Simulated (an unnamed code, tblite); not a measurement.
Cost and result up the ladder for Cu(C2H4)Me (C3H7Cu) (11 atoms). Charge 0, multiplicity 1. Geometry: PBE-D4/def2-SVP.

```xyz
11

Cu   -0.0398   -0.0227    0.2929
C     0.8663   -0.2634   -1.5726
C    -0.3064    0.4490   -1.7143
H     1.8411    0.2454   -1.4816
H     0.8992   -1.3547   -1.7320
H    -1.2508   -0.0484   -1.9940
H    -0.3089    1.5520   -1.7435
C    -0.3796   -0.1200    2.1832
H    -1.3019   -0.6947    2.4167
H    -0.4820    0.8871    2.6425
H     0.4628   -0.6296    2.7026
```

The unnamed code on 4 threads of Arm Neoverse V1 on a shared host; xTB runs through tblite. Times are rough, summed over both states, and most runs start from the orbitals of an earlier one. PBE0-D4/def2-TZVP serves as the yardstick here, not as an exact answer. The other state is a doublet.

The xTB rows come from tblite.

Raw xTB energies of ions are shifted by several eV.

| level | functions | wall time | vertical IE (eV) | difference from PBE0-D4/def2-TZVP (eV) |
| --- | --- | --- | --- | --- |
| GFN2-xTB | 28 | – | 12.34 | 4.32 |
| GFN1-xTB | 35 | – | 13.33 | 5.31 |
| PBE-D4/def2-TZVP | 180 | 6.1 s | 8.18 | 0.17 |
| PBE0-D4/def2-TZVP (with forces) | 180 | 12 s | 8.02 | 0.00 |
| r2SCAN-D4/def2-TZVP | 180 | 12 s | 8.05 | 0.03 |
